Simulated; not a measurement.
`C=C[Si](F)(F)[SiH3]` + `CC(N)N` → `CC(N)N[SiH3]` + `C=C[SiH](F)F`  (cleavage of the Si–Si bond)

Calculated with an electronic-structure code (gas phase, PBE0-D4/def2-TZVP geometries, no zero-point term in ΔE). CBS: MP2 limit from def2 TZ/QZ plus the TZ coupled-cluster correction, frozen cores. Functionals use def2-TZVPP. Each species was taken in one conformer, which may not be the lowest.

CCSD(T)/CBS gives -55.2 kJ/mol.

**Question.** Another level gave -52.2 kJ/mol. Which?
A. PBE/def2-TZVPP
B. MP2/def2-TZVPP
C. ωB97M-V/def2-TZVPP
D. ωB97X-V/def2-TZVPP

**Answer.** D. ωB97X-V -52.2, ωB97M-V -58.2, MP2/def2-TZVPP -65.2, PBE -34.2 kJ/mol.

Largest T1 diagnostic among the species: 0.013.

From PBE to PBE0 (25 % exact exchange), in def2-TZVPP and without D4, ΔE moves by −6.9 kJ/mol. In def2-TZVPP, CCSD(T) changes the Hartree–Fock value by +12.5 kJ/mol (the triples alone add +1.6 kJ/mol) and MP2 changes it by +3.6 kJ/mol.

CCSD(T)/CBS has its own doubt, a few kJ/mol and more with outer-core shells, so smaller differences from it don't rank the levels.

Wall-clock times of runs on species here: CCSD(T)/def2-TZVPP single point (4 runs), 7 s to 18 min each. They ran on 2 to 4 threads of various AMD EPYC, Arm Neoverse and Intel Xeon processors (where recorded), plus one NVIDIA H100 GPU for one of the runs. Some shared hosts and GPUs; development build.
